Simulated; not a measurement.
Results of a calculation; reference values are marked as such.
Ionisation of Th, [Rn] 6d2 7s2, to Th+, [Rn] 6d1 7s2, under several functionals. Dirac Kohn-Sham, spin-unpolarised, spherical densities, finite nucleus; open shells fill j = l - 1/2 first; a radial shooting solver on a logarithmic mesh with Libxc functionals.

[
 {"functional": "RPBE", "E(Th) (hartree)": "-26522.8175", "Exc (hartree)": "-460.0036", "IE (eV)": "6.392", "-e(HOMO) (eV)": "3.227", "<r> HOMO (bohr)": "3.080", "IE error (eV)": "+0.085"},
 {"functional": "HCTH/407", "E(Th) (hartree)": "-26536.0166", "Exc (hartree)": "-473.6074", "IE (eV)": "6.547", "-e(HOMO) (eV)": "3.364", "<r> HOMO (bohr)": "3.053", "IE error (eV)": "+0.241"},
 {"functional": "revPBE", "E(Th) (hartree)": "-26522.6245", "Exc (hartree)": "-459.8097", "IE (eV)": "6.395", "-e(HOMO) (eV)": "3.226", "<r> HOMO (bohr)": "3.079", "IE error (eV)": "+0.089"},
 {"functional": "exchange-only PBE", "E(Th) (hartree)": "-26516.6163", "Exc (hartree)": "-453.7378", "IE (eV)": "5.581", "-e(HOMO) (eV)": "2.501", "<r> HOMO (bohr)": "3.163", "IE error (eV)": "-0.725"},
 {"functional": "XLYP", "E(Th) (hartree)": "-26524.6887", "Exc (hartree)": "-461.8855", "IE (eV)": "6.253", "-e(HOMO) (eV)": "3.086", "<r> HOMO (bohr)": "3.098", "IE error (eV)": "-0.053"},
 {"functional": "LDA (Slater exchange, Perdew-Zunger correlation)", "E(Th) (hartree)": "-26508.7313", "Exc (hartree)": "-445.8033", "IE (eV)": "6.588", "-e(HOMO) (eV)": "3.396", "<r> HOMO (bohr)": "3.076", "IE error (eV)": "+0.282"},
 {"functional": "BP86", "E(Th) (hartree)": "-26524.8616", "Exc (hartree)": "-462.0670", "IE (eV)": "6.560", "-e(HOMO) (eV)": "3.380", "<r> HOMO (bohr)": "3.080", "IE error (eV)": "+0.253"}
]

NIST Atomic Spectra Database: 6.307 eV (measured). Closest: XLYP. The Delta-SCF values span 1.01 eV, the total energies 27.29 hartree. The highest occupied level is 6d3/2. Spin polarisation and multiplet splitting are left out, so open shells lie too high by an amount that depends on their filling.

Beside tabulated values, note that spin-unpolarised runs miss the spin-polarisation part of the exchange energy of open shells.

Cost: 14 timed runs behind this took 0.15 to 0.22 s of wall time each (median 0.17 s), on one thread (processor not recorded).
